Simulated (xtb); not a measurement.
C₅H₁₅NSi, charge +1, doublet, at a GFN2-xTB geometry (a state made from the parent by changing its charge; the spin is typed, not shown lowest); GFN1-xTB run with xtb.

Here is a job for xtb.
```
$ xtb mol.xyz --gfn 1 --chrg 1 --uhf 1 --acc 30 --json

# file mol.xyz
22

C      1.66631744    -1.07735153     0.99444772
N      1.08480118    -0.23361964     0.01038873
C      1.98885817     0.26785928    -0.96356728
Si    -0.64323985     0.18076934     0.01632876
C     -1.41705726    -1.24276067    -1.02809155
C     -1.25298730     0.10038893     1.81315466
C     -0.85183688     1.85416241    -0.85350801
H      0.90054304    -1.56308807     1.59127681
H      2.31007568    -1.83105018     0.53277412
H      2.30686906    -0.49486115     1.66809879
H      2.59397220    -0.53911882    -1.38678821
H      1.45812848     0.78326833    -1.75770856
H      2.69375754     0.97243580    -0.50549762
H     -1.22567883    -2.20767513    -0.57103397
H     -2.48869804    -1.08638974    -1.07851229
H     -1.01627798    -1.24453578    -2.03602595
H     -0.59500774     0.64115128     2.48762884
H     -1.35343795    -0.91651183     2.18168537
H     -2.23520954     0.55914069     1.87949676
H     -1.85589513     2.22902150    -0.67685766
H     -0.72426613     1.79082981    -1.93056946
H     -0.15689027     2.59815918    -0.47390408
```

### Question
Write the output that xtb gives for this input, abridged.

### Answer

```
   ID    Z sym.   atoms
    1    6 C      1, 3, 5-7
    2    7 N      2
    3   14 Si     4
    4    1 H      8-22

           -------------------------------------------------
          |                Calculation Setup                |
           -------------------------------------------------

           -------------------------------------------------
          |                 G F N 1 - x T B                 |
           -------------------------------------------------

          ...................................................
          :                      SETUP                      :
          :.................................................:
          :  # basis functions                  64          :
          :  # atomic orbitals                  63          :
          :  # shells                           45          :
          :  # electrons                        43          :
          :  # halogen bonds                     0          :
          :  max. iterations                   250          :
          :  Hamiltonian                  GFN1-xTB          :
          :  restarted?                      false          :
          :  GBSA solvation                  false          :
          :  PC potential                    false          :
          :  electronic temp.          300.0000000     K    :
          :  accuracy                   30.0000000          :
          :  -> integral cutoff          0.2000000E+02      :
          :  -> integral neglect         0.3000000E-06      :
          :  -> SCF convergence          0.3000000E-04 Eh   :
          :  -> wf. convergence          0.6000000E-03 e    :
          :  Broyden damping             0.4000000          :
          :  net charge                          1          :
          :  unpaired electrons                  1          :
          ...................................................

 iter      E             dE          RMSdq      gap      omega  full diag
   1    -23.4814183 -0.234814E+02  0.761E+00    5.47       0.0  T
   2    -23.5087460 -0.273277E-01  0.469E+00    6.95       1.0  T
   3    -23.4608137  0.479323E-01  0.248E+00    4.82       1.0  T
   4    -23.5392263 -0.784126E-01  0.877E-01    6.26       1.0  T
   5    -23.5558372 -0.166110E-01  0.283E-01    6.89       1.0  T
   6    -23.5561106 -0.273342E-03  0.307E-01    6.67       1.0  T
   7    -23.5588893 -0.277867E-02  0.741E-02    6.80       1.0  T
   8    -23.5590254 -0.136133E-03  0.158E-02    6.81       1.4  T
   9    -23.5590303 -0.493950E-05  0.209E-03    6.81      10.2  T
  10    -23.5590299  0.387934E-06  0.428E-03    6.81       5.0  T

   *** convergence criteria satisfied after 10 iterations ***

         :::::::::::::::::::::::::::::::::::::::::::::::::::::
         ::                     SUMMARY                     ::
         :::::::::::::::::::::::::::::::::::::::::::::::::::::
         :: total energy             -23.247115656322 Eh    ::
         :: gradient norm              0.039632982744 Eh/a0 ::
         :: HOMO-LUMO gap              6.812126407036 eV    ::
         ::.................................................::
         :: SCC energy               -23.559029938291 Eh    ::
         :: -> electrostatic           0.085737075952 Eh    ::
         :: repulsion energy           0.321688303136 Eh    ::
         :: dispersion energy         -0.009774021166 Eh    ::
         :: halogen bond corr.         0.000000000000 Eh    ::
         :: add. restraining           0.000000000000 Eh    ::
         :: total charge               1.000000000010 e     ::
         :::::::::::::::::::::::::::::::::::::::::::::::::::::

           -------------------------------------------------
          |                Property Printout                |
           -------------------------------------------------

    * Orbital Energies and Occupations

         #    Occupation            Energy/Eh            Energy/eV
[...]
        33                         -0.2169932              -5.9047
       ...                                ...                  ...
        63                          0.9268260              25.2202
      -------------------------------------------------------------
                  HL-Gap            0.2503410 Eh            6.8121 eV
             Fermi-level           -0.5158445 Eh          -14.0368 eV

  Mulliken/CM5 charges         n(s)   n(p)   n(d)
     1C     0.05333 -0.02725   0.990  2.957  0.000
     2N    -0.18689 -0.43194   1.502  3.685  0.000
     3C     0.05331 -0.02723   0.990  2.957  0.000
     4Si    0.40008  0.26329   1.251  1.542  0.807
     5C    -0.13901 -0.25240   1.019  3.120  0.000
     6C    -0.17761 -0.28899   1.009  3.169  0.000
     7C    -0.17919 -0.29044   1.008  3.171  0.000
     8H     0.06435  0.12998   0.936  0.000  0.000
     9H     0.07481  0.13680   0.925  0.000  0.000
    10H     0.08503  0.14662   0.915  0.000  0.000
    11H     0.07564  0.13758   0.924  0.000  0.000
    12H     0.06426  0.12995   0.936  0.000  0.000
    13H     0.08479  0.14639   0.915  0.000  0.000
    14H     0.07759  0.13346   0.922  0.000  0.000
    15H     0.09035  0.14593   0.910  0.000  0.000
    16H     0.07801  0.13387   0.922  0.000  0.000
    17H     0.07751  0.13335   0.922  0.000  0.000
    18H     0.07553  0.13084   0.924  0.000  0.000
    19H     0.08748  0.14298   0.913  0.000  0.000
    20H     0.08727  0.14276   0.913  0.000  0.000
    21H     0.07577  0.13106   0.924  0.000  0.000
    22H     0.07759  0.13338   0.922  0.000  0.000

Wiberg/Mayer (AO) data.
largest (>0.10) Wiberg bond orders for each atom

 ---------------------------------------------------------------------------
     #   Z sym  total        # sym  WBO       # sym  WBO       # sym  WBO
 ---------------------------------------------------------------------------
     1   6 C    3.953 --     2 N    1.009     8 H    0.971     9 H    0.956
                            10 H    0.934
     2   7 N    3.311 --     3 C    1.009     1 C    1.009     4 Si   0.986
                             5 C    0.134
     3   6 C    3.953 --     2 N    1.009    12 H    0.972    11 H    0.954
                            13 H    0.935
     4  14 Si   4.540 --     7 C    1.040     6 C    1.033     2 N    0.986
                             5 C    0.918
     5   6 C    3.966 --    14 H    0.940    16 H    0.940    15 H    0.924
                             4 Si   0.918     2 N    0.134
     6   6 C    3.977 --     4 Si   1.033    18 H    0.934    17 H    0.934
                            19 H    0.924
     7   6 C    3.977 --     4 Si   1.040    21 H    0.934    22 H    0.933
                            20 H    0.924
     8   1 H    1.003 --     1 C    0.971
     9   1 H    0.997 --     1 C    0.956
    10   1 H    0.993 --     1 C    0.934
    11   1 H    0.997 --     3 C    0.954
    12   1 H    1.003 --     3 C    0.972
    13   1 H    0.993 --     3 C    0.935
    14   1 H    0.994 --     5 C    0.940
    15   1 H    0.990 --     5 C    0.924
    16   1 H    0.994 --     5 C    0.940
    17   1 H    0.993 --     6 C    0.934
    18   1 H    0.994 --     6 C    0.934
    19   1 H    0.991 --     6 C    0.924
    20   1 H    0.992 --     7 C    0.924
    21   1 H    0.994 --     7 C    0.934
    22   1 H    0.993 --     7 C    0.933
 ---------------------------------------------------------------------------

Topologies differ in total number of bonds
Writing topology from bond orders to xtbtopo.mol

 dipole moment from electron density (au)
     X       Y       Z
   0.7083  -0.2132  -0.0222  total (Debye):    1.881

           -------------------------------------------------
          | TOTAL ENERGY              -23.247115656322 Eh   |
          | GRADIENT NORM               0.039632982744 Eh/α |
          | HOMO-LUMO GAP               6.812126407036 eV   |
           -------------------------------------------------

normal termination of xtb
```
